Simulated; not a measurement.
Program: an electronic-structure code. Geometries: PBE0-D4/def2-TZVP. ΔE: electronic, gas phase. CCSD(T)/CBS adds triple-zeta CCSD(T) − MP2 to the extrapolated MP2 energy (def2 sets, frozen cores). This one scheme is used for every species. Functionals use def2-TZVPP. def2 core potentials past Kr. For Hf outer-core shells are correlated without core-valence functions, which leaves a few kJ/mol of doubt a bond. One conformer a species, not always the lowest.

Reaction (ligand exchange at the Hf–N bond): `[NH2][Hf]([F])([Cl])[Cl]` + dimethylamine → `C[N](C)[Hf]([F])([Cl])[Cl]` + NH₃

`[NH2][Hf]([F])([Cl])[Cl]`:

Cartesian coordinates in Å:
```
N -0.130 -0.834 -0.947
Hf 0.038 0.548 0.490
F -0.652 2.143 -0.256
Cl 2.300 0.763 1.084
Cl -1.193 -0.145 2.367
H 0.152 -1.802 -0.871
H -0.514 -0.673 -1.868
```

`CNC`:

Cartesian coordinates in Å:
```
C 0.047 -0.643 -1.022
N -0.018 0.626 -0.335
C -0.197 0.481 1.091
H 0.240 -0.483 -2.085
H -0.917 -1.154 -0.935
H 0.818 -1.328 -0.629
H 0.820 1.161 -0.523
H -1.174 0.031 1.291
H -0.182 1.462 1.570
H 0.564 -0.154 1.577
```

`C[N](C)[Hf]([F])([Cl])[Cl]`:

Cartesian coordinates in Å:
```
C 1.111 -0.869 -0.303
N -0.002 -0.087 0.194
C -0.361 -0.390 1.559
Hf -0.791 1.218 -1.082
F -2.205 2.075 -0.153
Cl 0.918 2.715 -1.710
Cl -1.548 0.003 -2.956
H 2.018 -0.694 0.290
H 0.883 -1.942 -0.286
H 1.348 -0.606 -1.341
H -0.649 -1.444 1.667
H 0.480 -0.202 2.239
H -1.202 0.225 1.883
```

NH₃:

Z-matrix (Å, degrees):
```
N
H 1 1.013
H 1 1.013 2 107.1
H 1 1.013 2 107.1 3 -114.5
```

```csv
level,ΔE (kcal/mol)
LDA (SPW92),-3.3
revPBE-D4,-3.5
BHLYP-D4,-2.4
BLYP,-0.6
HF/def2-SVP,1.2
MP2/def2-SVP,-5.4
CCSD/def2-SVP,-3.6
MP2/def2-QZVPP,-5.4
```

(1) What does CCSD(T)/CBS give? (Estimate.)

Largest T1 diagnostic among the species: 0.014.

Answers

(1) Computed: -3.8 kcal/mol. The listed levels differ from it by 0.5, 0.3, 1.4, 3.2, 5.0, -1.6, 0.2, -1.6 kcal/mol.

Leaving LDA and LC-ωPBE aside and taking each functional with its dispersion term where it has one, the values, not all of them listed here, spread over 1.5 kcal/mol, from revPBE-D4 to CAM-B3LYP-D4. LDA lies −1.5 kcal/mol from PBE without D4. The D4 term adds −2.3 kcal/mol with B3LYP and −1.4 kcal/mol with PBE0; it sums over pairs of atoms, weighted by their polarisabilities, and B3LYP, whose exchange is more repulsive, gets the larger term.

B3LYP here is the variant with VWN-RPA as its local correlation; programs differ in this.

CCSD(T)/CBS has its own doubt, a few kJ/mol and more with outer-core shells, so smaller differences from it don't rank the levels.

Wall times of runs on species here (4 to 13 atoms): LC-wPBE/def2-TZVPP single point (2 runs), 0.75 to 2.6 s each on 2 threads, plus one NVIDIA H100 GPU for one of the runs; PBE-D4/def2-TZVPP single point (4 runs), 1.1 to 3.2 s each on 2 to 4 threads, plus one NVIDIA H100 GPU for one of the runs; CCSD(T)/def2-QZVPP single point, 10 s on 2 threads; PBE0-D4/def2-TZVP vibrational analysis (4 runs), 7.5 s to 2 min each on 2 to 4 threads, plus one NVIDIA H100 GPU for one of the runs. They ran on AMD EPYC 7R13 or Intel Xeon Platinum 8259CL (where recorded). Some hosts and some GPUs were shared, and the program was a development build.
